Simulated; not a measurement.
Results at the PBE0-D4/def2-TZVP geometry: HOMO energy (PBE/def2-TZVPP) -5.39 eV; HOMO–LUMO gap (PBE/def2-TZVPP) 4.28 eV; HOMO–LUMO gap (ωB97M-V/def2-TZVPP) 10.07 eV.

Each molecule was computed in one conformer, which needn't be the lowest.

(1) Which molecule gave them?
A. `[CH3][AlH][NH]C[SiH3]`
B. `C[SiH](N)[CH2][AlH2]`
C. `O=CC1([SiH3])O[SiH2]1`
D. `[CH3][SnH2][O][AlH2]`

Results:

(1) A. The others give `O=CC1([SiH3])O[SiH2]1`: -5.96, 3.53, 10.25; `C[SiH](N)[CH2][AlH2]`: -5.75, 3.67, 9.71; `[CH3][SnH2][O][AlH2]`: -6.39, 4.86, 10.75.

Wall times of runs on species here: PBE0-D4/def2-TZVP vibrational analysis (2 runs), 2.4 to 5 min each. They ran on 4 threads of Arm Neoverse V2 or Intel Xeon 6975P-C. Shared hosts; development build.
